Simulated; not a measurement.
Lv, 116 electrons, occupied as [Rn] 5f14 6d10 7s2 7p4 (a chosen configuration; the ground configuration is not known).

Method: non-relativistic Kohn-Sham, r2SCAN, spin-polarised, spherical densities, point nucleus; open shells are filled with parallel spins first (spin-orbit coupling, left out, can overturn this in heavy ions); meta-GGA in the generalised Kohn-Sham scheme; relativity is left out, which matters for an element this heavy; computed with a radial shooting solver on a logarithmic mesh with Libxc functionals.

Energy parts (eV):
part                       energy
total                 -1210715.34
kinetic                1210526.73
electron-nucleus      -2866089.78
Hartree                 462120.79
exchange-correlation    -17273.09

Orbitals (lengths in bohr, moments of r in powers of bohr; r(90%) holds 90 % of the orbital's charge):
orbital,occ.,eigenvalue (eV),r(90%),<r>
1s up,1,-162694.1,0.0231,0.01302
1s down,1,-162694.1,0.0231,0.01302
2s up,1,-29639.69,0.0826,0.05403
2s down,1,-29639.69,0.0826,0.05403
2p up,3,-28882.07,0.0731,0.04545
2p down,3,-28882.05,0.0731,0.04545
3s up,1,-8112.862,0.192,0.1322
3s down,1,-8112.859,0.192,0.1322
3p up,3,-7724.187,0.185,0.1247
3p down,3,-7724.176,0.185,0.1247
3d up,5,-6997.997,0.164,0.1072
3d down,5,-6997.985,0.164,0.1072
4s up,1,-2357.120,0.384,0.2709
4s down,1,-2357.107,0.384,0.2709
4p up,3,-2163.078,0.383,0.2676
4p down,3,-2163.061,0.383,0.2676
4d up,5,-1798.304,0.378,0.2584
4d down,5,-1798.287,0.378,0.2584
4f up,7,-1284.814,0.357,0.2367
4f down,7,-1284.797,0.357,0.2367
5s up,1,-614.8770,0.733,0.5244
5s down,1,-614.8381,0.733,0.5244
5p up,3,-527.4658,0.753,0.5349
5p down,3,-527.4250,0.753,0.5349
5d up,5,-367.7278,0.800,0.5590
5d down,5,-367.6824,0.800,0.5590
5f up,7,-160.2448,0.914,0.6164
5f down,7,-160.1862,0.914,0.6163
6s up,1,-116.7418,1.49,1.065
6s down,1,-116.6500,1.49,1.066
6p up,3,-85.6769,1.60,1.137
6p down,3,-85.6035,1.60,1.137
6d up,5,-34.6625,1.99,1.365
6d down,5,-34.5202,1.97,1.359
7s up,1,-12.7448,3.77,2.614
7s down,1,-11.3124,3.78,2.610
7p up,3,-6.2130,4.55,3.110
7p down,1,-4.8165,4.70,3.174

The highest occupied level is 7p down at -4.816 eV. Spin moment in Bohr magnetons: 2. The density falls to 0.001 e/bohr^3 at r = 5.05 bohr. Summed over all electrons, <r^2> = 106.6 bohr^2, which gives a Langevin (diamagnetic) susceptibility term of -84.4 x 10^-6 cm^3/mol. The spin density at the nucleus is -0.769 e/bohr^3 (1s -0.110, 2s 0.017, 3s 0.051, 4s 0.037, 5s 0.084, 6s 0.504, 7s -1.352). The electron density at the nucleus is 1.135e+06 e/bohr^3. Virial ratio -V/T = 2.00016.

Run time: the calculation behind this needed 0.42 s of wall time on one thread (processor not recorded).
